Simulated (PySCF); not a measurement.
**Fine-structure interval of Sg⁷⁹⁺ by level of theory**

Sg⁷⁹⁺ [Ar] 3d9 [3d3/2^4 3d5/2^5, M_J = 5/2] → Sg⁷⁹⁺ [Ar] 3d9 [3d3/2^3 3d5/2^6, M_J = 3/2], as a difference of total energies. Computed with PySCF 2.14 in an even-tempered Gaussian basis (15 s from 32 bohr⁻², ratio 2.8; 13 p from 42 bohr⁻², ratio 2.8; 8 d from 42 bohr⁻², ratio 2.8; 3 f from 150 bohr⁻², ratio 3), with the two-component X2C-1e Hamiltonian. Correlated levels: [Ne] frozen; the 60 highest virtual spinors dropped. "Screened" scales the spin-orbit matrix elements by Boettger's factors to mimic the two-electron term; Breit and QED terms are absent.

| method | fine-structure interval (cm⁻¹) |
| --- | --- |
| GHF (screened spin-orbit) | 3034000 |
| GMP2 (screened spin-orbit) | 3033000 |
| GHF (bare spin-orbit) | 3357700 |
